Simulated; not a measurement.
Consider the formal exchange of groups at a B–B bond: `ClB(Cl)B1CN1` + CH₄ → `CB1CN1` + `ClBCl`.

Calculated with an electronic-structure code (gas phase, PBE0-D4/def2-TZVP geometries, no zero-point term in ΔE). CCSD(T)/CBS is the MP2 limit (def2-TZVPP, def2-QZVPP) plus CCSD(T) − MP2 in def2-TZVPP, frozen cores. This one scheme is used for every species. DFT in def2-TZVPP. One conformer a species, not always the lowest.

| species | r2SCAN0 energy (Eh) |
| --- | --- |
| `ClB(Cl)B1CN1` | -1064.73204 |
| CH₄ | -40.49834 |
| `CB1CN1` | -159.35831 |
| `ClBCl` | -945.87286 |

**Question.** Work out ΔE.

**Answer.** ΔE = (-159.35831) + (-945.87286) − (-1064.73204) − (-40.49834) = -0.00079 Eh = -2.1 kJ/mol. CCSD(T)/CBS gives -0.9 kJ/mol.

Largest T1 diagnostic among the species: 0.014.

From BLYP to BHLYP (50 % exact exchange), in def2-TZVPP and without D4, ΔE moves by −8.8 kJ/mol. Leaving LDA and LC-ωPBE aside and taking each functional with its dispersion term where it has one, the values, not all of them listed here, spread over 12.7 kJ/mol, from ωB97M-V to revPBE-D4. The D4 term adds +4.2 kJ/mol with B3LYP and +2.6 kJ/mol with PBE0; it sums over pairs of atoms, weighted by their polarisabilities, and B3LYP, whose exchange is more repulsive, gets the larger term.

B3LYP here is the variant with VWN-RPA as its local correlation; programs differ in this.

Wall-clock times of runs on species here (4 to 10 atoms): revPBE-D4/def2-TZVPP single point (4 runs), 0.25 to 2.3 s each; PBE0-D4/def2-TZVP vibrational analysis (4 runs), 1.7 s to 2.6 min each. They ran on 2 to 4 threads of AMD EPYC 7R13 or Arm Neoverse V1 (where recorded). Some hosts were shared, and the program was a development build.
